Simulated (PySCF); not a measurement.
**Level dependence for Germanium Selenide, GeSe**

Cartesian coordinates in Å; atom numbers follow the order of the lines, from 1:
```xyz
2

Ge   -0.9790   -0.4182    0.0820
Se    0.9966    0.3894   -0.0941
```

Two-component X2C with spin–orbit coupling, PySCF, PBE0-D3(BJ)/def2-SVP geometry. At PBE0/pcSseg-1 (x2c-TZVPall-2c with free s on Ge, x2c-TZVPall-2c with free s on Se), spin–orbit X2C: σ(Se, atom 2), ppm = 313; Vzz(Se, atom 2), au = -0.610.

Q: How do these values move with PBE/pcJ-1 (dyall-v2z on Ge, dyall-v2z on Se), spin–orbit X2C; B3LYP/pcJ-1 (dyall-v2z on Ge, dyall-v2z on Se), spin–orbit X2C; BHandHLYP/pcJ-1 (dyall-v2z on Ge, dyall-v2z on Se), spin–orbit X2C; KT2/pcJ-1 (dyall-v2z on Ge, dyall-v2z on Se), spin–orbit X2C; PBE0/pcJ-1 (dyall-v2z on Ge, dyall-v2z on Se), spin–orbit X2C?

A: 
```csv
level,"σ(Se, atom 2), ppm","Vzz(Se, atom 2), au",basis functions
"PBE/pcJ-1 (dyall-v2z on Ge, dyall-v2z on Se), spin–orbit X2C",242,-0.699,166
"B3LYP/pcJ-1 (dyall-v2z on Ge, dyall-v2z on Se), spin–orbit X2C",129,-0.651,166
"BHandHLYP/pcJ-1 (dyall-v2z on Ge, dyall-v2z on Se), spin–orbit X2C",194,-0.493,166
"KT2/pcJ-1 (dyall-v2z on Ge, dyall-v2z on Se), spin–orbit X2C",340,-0.776,166
"PBE0/pcJ-1 (dyall-v2z on Ge, dyall-v2z on Se), spin–orbit X2C",276,-0.573,166
```

σ(Se, atom 2), ppm: from 129 (B3LYP/pcJ-1 (dyall-v2z on Ge, dyall-v2z on Se), spin–orbit X2C) to 340 (KT2/pcJ-1 (dyall-v2z on Ge, dyall-v2z on Se), spin–orbit X2C). Vzz(Se, atom 2), au: from -0.776 (KT2/pcJ-1 (dyall-v2z on Ge, dyall-v2z on Se), spin–orbit X2C) to -0.493 (BHandHLYP/pcJ-1 (dyall-v2z on Ge, dyall-v2z on Se), spin–orbit X2C).

Timing: 6 timed runs behind this (inputs of 2 atoms) needed 13 to 55 s of wall time each (median 39 s), on one thread of Arm Neoverse V1 or Intel Xeon Platinum 8375C. The hosts were shared, so the times are rough.
